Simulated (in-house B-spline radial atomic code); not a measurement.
Inner levels of seaborgium as electrons are removed. A shift is the extra binding of the orbital against the neutral atom ([Rn] 5f14 6d4 7s2). Computed with a B-spline radial code for spherical atoms: non-relativistic Hartree-Fock, average of the configuration, point nuclei.

This level leaves out relativity, spin-orbit splitting included, which matters for heavy ions.

```json
{"ion": "Sg71+", "configuration": "[Ar] 3d10 4s2 4p5", "shift of 3s (eV)": "4321.03", "shift of 3d (eV)": "4404.34", "shift of 3p (eV)": "4345.24", "radius of 3s (bohr)": "0.14262", "radius of 3d (bohr)": "0.11606", "radius of 3p (bohr)": "0.13473", "Σ<r²> (bohr²)": "0.92143", "change of density at nucleus (bohr⁻³)": "1320.1"}
{"ion": "Sg72+", "configuration": "[Ar] 3d10 4s2 4p4", "shift of 3s (eV)": "?", "shift of 3d (eV)": "?", "shift of 3p (eV)": "?", "radius of 3s (bohr)": "?", "radius of 3d (bohr)": "?", "radius of 3p (bohr)": "?", "Σ<r²> (bohr²)": "?", "change of density at nucleus (bohr⁻³)": "?"}
{"ion": "Sg73+", "configuration": "[Ar] 3d10 4s2 4p3", "shift of 3s (eV)": "4535.22", "shift of 3d (eV)": "4627.39", "shift of 3p (eV)": "4560.58", "radius of 3s (bohr)": "0.14238", "radius of 3d (bohr)": "0.11583", "radius of 3p (bohr)": "0.1345", "Σ<r²> (bohr²)": "0.75467", "change of density at nucleus (bohr⁻³)": "1611.3"}
{"ion": "Sg74+", "configuration": "[Ar] 3d10 4s2 4p2", "shift of 3s (eV)": "4643.17", "shift of 3d (eV)": "4739.88", "shift of 3p (eV)": "4669.13", "radius of 3s (bohr)": "0.14225", "radius of 3d (bohr)": "0.11571", "radius of 3p (bohr)": "0.13439", "Σ<r²> (bohr²)": "0.67286", "change of density at nucleus (bohr⁻³)": "1759.2"}
{"ion": "Sg75+", "configuration": "[Ar] 3d10 4s2 4p1", "shift of 3s (eV)": "4751.71", "shift of 3d (eV)": "4853.02", "shift of 3p (eV)": "4778.28", "radius of 3s (bohr)": "0.14212", "radius of 3d (bohr)": "0.1156", "radius of 3p (bohr)": "0.13427", "Σ<r²> (bohr²)": "0.59208", "change of density at nucleus (bohr⁻³)": "1908.63"}
{"ion": "Sg76+", "configuration": "[Ar] 3d10 4s2", "shift of 3s (eV)": "4860.81", "shift of 3d (eV)": "4966.79", "shift of 3p (eV)": "4888", "radius of 3s (bohr)": "0.142", "radius of 3d (bohr)": "0.11548", "radius of 3p (bohr)": "0.13416", "Σ<r²> (bohr²)": "0.51231", "change of density at nucleus (bohr⁻³)": "2059.58"}
{"ion": "Sg77+", "configuration": "[Ar] 3d10 4s1", "shift of 3s (eV)": "4965.47", "shift of 3d (eV)": "5078.67", "shift of 3p (eV)": "4996.34", "radius of 3s (bohr)": "0.142", "radius of 3d (bohr)": "0.11537", "radius of 3p (bohr)": "0.13405", "Σ<r²> (bohr²)": "0.43052", "change of density at nucleus (bohr⁻³)": "-1794.67"}
{"ion": "Sg78+", "configuration": "[Ar] 3d10", "shift of 3s (eV)": "?", "shift of 3d (eV)": "?", "shift of 3p (eV)": "?", "radius of 3s (bohr)": "?", "radius of 3d (bohr)": "?", "radius of 3p (bohr)": "?", "Σ<r²> (bohr²)": "?", "change of density at nucleus (bohr⁻³)": "?"}
{"ion": "Sg79+", "configuration": "[Ar] 3d9", "shift of 3s (eV)": "?", "shift of 3d (eV)": "?", "shift of 3p (eV)": "?", "radius of 3s (bohr)": "?", "radius of 3d (bohr)": "?", "radius of 3p (bohr)": "?", "Σ<r²> (bohr²)": "?", "change of density at nucleus (bohr⁻³)": "?"}
{"ion": "Sg80+", "configuration": "[Ar] 3d8", "shift of 3s (eV)": "5421.61", "shift of 3d (eV)": "5593.75", "shift of 3p (eV)": "5464.61", "radius of 3s (bohr)": "0.14096", "radius of 3d (bohr)": "0.11416", "radius of 3p (bohr)": "0.13293", "Σ<r²> (bohr²)": "0.31395", "change of density at nucleus (bohr⁻³)": "-5128.09"}
{"ion": "Sg81+", "configuration": "[Ar] 3d7", "shift of 3s (eV)": "5598.7", "shift of 3d (eV)": "5797.27", "shift of 3p (eV)": "5646.07", "radius of 3s (bohr)": "0.14048", "radius of 3d (bohr)": "0.11361", "radius of 3p (bohr)": "0.13243", "Σ<r²> (bohr²)": "0.29661", "change of density at nucleus (bohr⁻³)": "-4833.22"}
```

Task: Fill in the row of Sg72+.

Result: shift of 3s (eV): 4427.83; shift of 3d (eV): 4515.54; shift of 3p (eV): 4452.62; radius of 3s (bohr): 0.1425; radius of 3d (bohr): 0.11595; radius of 3p (bohr): 0.13462; Σ<r²> (bohr²): 0.83752; change of density at nucleus (bohr⁻³): 1464.93.

Task: Fill in the row of Sg78+.

Result: shift of 3s (eV): 5070.63; shift of 3d (eV): 5191.13; shift of 3p (eV): 5105.22; radius of 3s (bohr): 0.14192; radius of 3d (bohr): 0.11526; radius of 3p (bohr): 0.13394; Σ<r²> (bohr²): 0.34967; change of density at nucleus (bohr⁻³): -5707.41.

Task: Fill in the row of Sg79+.

Result: shift of 3s (eV): 5245.59; shift of 3d (eV): 5391.7; shift of 3p (eV): 5284.33; radius of 3s (bohr): 0.14144; radius of 3d (bohr): 0.11471; radius of 3p (bohr): 0.13343; Σ<r²> (bohr²): 0.33164; change of density at nucleus (bohr⁻³): -5419.5.

Cost: 12 timed runs behind this took 0.04 to 0.14 s of wall time each (median 0.05 s), on one thread (processor not recorded).
